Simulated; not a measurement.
Input:
A basis named .json is the Basis Set Exchange file of that set.

Input:
```yaml
crystal:
  periodic: [false, false, false]
  atoms:
    - {symbol: C, position_ang: [-0.52259556, 1.41380818, -0.54710335]}
    - {symbol: C, position_ang: [-0.47628879, -0.00863254, -0.10906475]}
    - {symbol: C, position_ang: [-1.76113446, -0.73758789, 0.07712034]}
    - {symbol: C, position_ang: [0.73653517, -0.51459163, 0.60259510]}
    - {symbol: N, position_ang: [1.98103512, -0.12297846, -0.06787998]}
    - {symbol: H, position_ang: [0.47082954, 1.78409374, -0.79625337]}
    - {symbol: H, position_ang: [-0.92322001, 2.06075267, 0.25152764]}
    - {symbol: H, position_ang: [-1.18221459, 1.54698921, -1.40901904]}
    - {symbol: H, position_ang: [-1.61418387, -1.81869408, 0.13333524]}
    - {symbol: H, position_ang: [-2.46315045, -0.52641688, -0.73370246]}
    - {symbol: H, position_ang: [-2.26847651, -0.43754736, 1.00949665]}
    - {symbol: H, position_ang: [0.63649361, -1.60091063, 0.74420106]}
    - {symbol: H, position_ang: [0.77768246, -0.08277357, 1.61760298]}
    - {symbol: H, position_ang: [2.05416823, -0.58675710, -0.96638075]}
    - {symbol: H, position_ang: [2.78572766, -0.39586353, 0.48306804]}
basis:
  gaussian:
    orbitals: cc-pwCVTZ.json
magnetization: {spin_polarized: true, initial_magnetization: 1}
correlation: {method: ccsd_t, frozen_orbitals: {C: 0, H: 0, N: 0}}
```

Q: What final total energy does it print?

A: -213.01199 Eh (CCSD(T,full)/cc-pwCVTZ).

It need not be the lowest isomer of its formula.
